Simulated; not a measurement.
Values are calculated unless marked as measured or tabulated.
Ionisation ladder of hassium, from Hs2+ to Hs16+. Each ion is in the ground configuration listed by NIST, and IE = E(next ion) - E(this ion). Level of theory: scalar-relativistic Kohn-Sham, SCAN, spin-polarised, spherical densities, finite nucleus; open shells are filled with parallel spins first (spin-orbit coupling, left out, can overturn this in heavy ions); meta-GGA in the generalised Kohn-Sham scheme; Fermi nuclear charge, rms radius 5.97 fm (estimated from 0.836 A^(1/3) + 0.57 fm) (a radial shooting solver on a logarithmic mesh with Libxc functionals).

[
 {"species": "Hs2+", "configuration": "[Rn] 5f14 6d5 7s1", "E (hartree)": "-42530.6110", "IE, Delta-SCF (eV)": "30.023", "-e(HOMO) (eV)": "24.645", "HOMO": "6d up", "<r> HOMO (bohr)": "1.88", "IE, NIST (eV)": "29.3", "kind": "semi-emp.", "error (eV)": "+0.723"},
 {"species": "Hs3+", "configuration": "[Rn] 5f14 6d4 7s1", "E (hartree)": "-42529.5077", "IE, Delta-SCF (eV)": "39.298", "-e(HOMO) (eV)": "34.804", "HOMO": "7s up", "<r> HOMO (bohr)": "2.36", "IE, NIST (eV)": "37.7", "kind": "semi-emp.", "error (eV)": "+1.598"},
 {"species": "Hs4+", "configuration": "[Rn] 5f14 6d4", "E (hartree)": "-42528.0635", "IE, Delta-SCF (eV)": "51.946", "-e(HOMO) (eV)": "45.907", "HOMO": "6d up", "<r> HOMO (bohr)": "1.74", "IE, NIST (eV)": "51.2", "kind": "semi-emp.", "error (eV)": "+0.746"},
 {"species": "Hs5+", "configuration": "[Rn] 5f14 6d3", "E (hartree)": "-42526.1545", "IE, Delta-SCF (eV)": "64.466", "-e(HOMO) (eV)": "58.141", "HOMO": "6d up", "<r> HOMO (bohr)": "1.69", "IE, NIST (eV)": "64.0", "kind": "semi-emp.", "error (eV)": "+0.466"},
 {"species": "Hs6+", "configuration": "[Rn] 5f14 6d2", "E (hartree)": "-42523.7854", "IE, Delta-SCF (eV)": "77.507", "-e(HOMO) (eV)": "70.956", "HOMO": "6d up", "<r> HOMO (bohr)": "1.64", "IE, NIST (eV)": "78.1", "kind": "semi-emp.", "error (eV)": "-0.593"},
 {"species": "Hs7+", "configuration": "[Rn] 5f14 6d1", "E (hartree)": "-42520.9371", "IE, Delta-SCF (eV)": "90.891", "-e(HOMO) (eV)": "84.211", "HOMO": "6d up", "<r> HOMO (bohr)": "1.59", "IE, NIST (eV)": "91.7", "kind": "semi-emp.", "error (eV)": "-0.809"},
 {"species": "Hs8+", "configuration": "[Rn] 5f14", "E (hartree)": "-42517.5969", "IE, Delta-SCF (eV)": "160.24", "-e(HOMO) (eV)": "148.35", "HOMO": "6p", "<r> HOMO (bohr)": "1.23", "IE, NIST (eV)": "160", "kind": "theory", "error (eV)": "+0.3"},
 {"species": "Hs9+", "configuration": "[Rn] 5f13", "E (hartree)": "-42511.7080", "IE, Delta-SCF (eV)": "184.37", "-e(HOMO) (eV)": "168.28", "HOMO": "6p down", "<r> HOMO (bohr)": "1.21", "IE, NIST (eV)": "174", "kind": "theory", "error (eV)": "+10.5"},
 {"species": "Hs10+", "configuration": "[Rn] 5f12", "E (hartree)": "-42504.9324", "IE, Delta-SCF (eV)": "209.27", "-e(HOMO) (eV)": "188.90", "HOMO": "6p down", "<r> HOMO (bohr)": "1.18", "IE, NIST (eV)": "206", "kind": "theory", "error (eV)": "+3.2"},
 {"species": "Hs11+", "configuration": "[Rn] 5f11", "E (hartree)": "-42497.2420", "IE, Delta-SCF (eV)": "234.90", "-e(HOMO) (eV)": "210.11", "HOMO": "6p down", "<r> HOMO (bohr)": "1.16", "IE, NIST (eV)": "227", "kind": "theory", "error (eV)": "+7.9"},
 {"species": "Hs12+", "configuration": "[Rn] 5f10", "E (hartree)": "-42488.6096", "IE, Delta-SCF (eV)": "261.24", "-e(HOMO) (eV)": "231.79", "HOMO": "6p down", "<r> HOMO (bohr)": "1.14", "IE, NIST (eV)": "258", "kind": "theory", "error (eV)": "+3.2"},
 {"species": "Hs13+", "configuration": "[Rn] 5f9", "E (hartree)": "-42479.0090", "IE, Delta-SCF (eV)": "288.25", "-e(HOMO) (eV)": "253.85", "HOMO": "6p down", "<r> HOMO (bohr)": "1.12", "IE, NIST (eV)": "285", "kind": "theory", "error (eV)": "+3.2"},
 {"species": "Hs14+", "configuration": "[Rn] 5f8", "E (hartree)": "-42468.4161", "IE, Delta-SCF (eV)": "315.84", "-e(HOMO) (eV)": "276.27", "HOMO": "6p down", "<r> HOMO (bohr)": "1.10", "IE, NIST (eV)": "314", "kind": "theory", "error (eV)": "+1.8"},
 {"species": "Hs15+", "configuration": "[Rn] 5f7", "E (hartree)": "-42456.8090", "IE, Delta-SCF (eV)": "352.42", "-e(HOMO) (eV)": "299.04", "HOMO": "6p down", "<r> HOMO (bohr)": "1.08", "IE, NIST (eV)": "351", "kind": "theory", "error (eV)": "+1.4"},
 {"species": "Hs16+", "configuration": "[Rn] 5f6", "E (hartree)": "-42443.8578", "IE, Delta-SCF (eV)": "381.59", "-e(HOMO) (eV)": "322.93", "HOMO": "6p down", "<r> HOMO (bohr)": "1.07", "IE, NIST (eV)": "371", "kind": "theory", "error (eV)": "+10.6"}
]

Reference values: NIST Atomic Spectra Database (exp. = measured, semi-emp. = semi-empirical, theory = theoretical value adopted there). The ionisation energy per charge of the ion left behind rises most, in proportion, at Hs8+ ([Rn] 5f14), from 11.361 to 17.805 eV. Against the entries that are not theoretical the mean signed error is +1.2 % and the largest +4.2 %. Open shells are spherical and high-spin; term and fine-structure splittings are not resolved. Spin-orbit splitting is averaged out at the scalar-relativistic level.

Cost: 16 timed runs behind this took 0.39 to 0.45 s of wall time each (median 0.41 s), on one thread (processor not recorded).
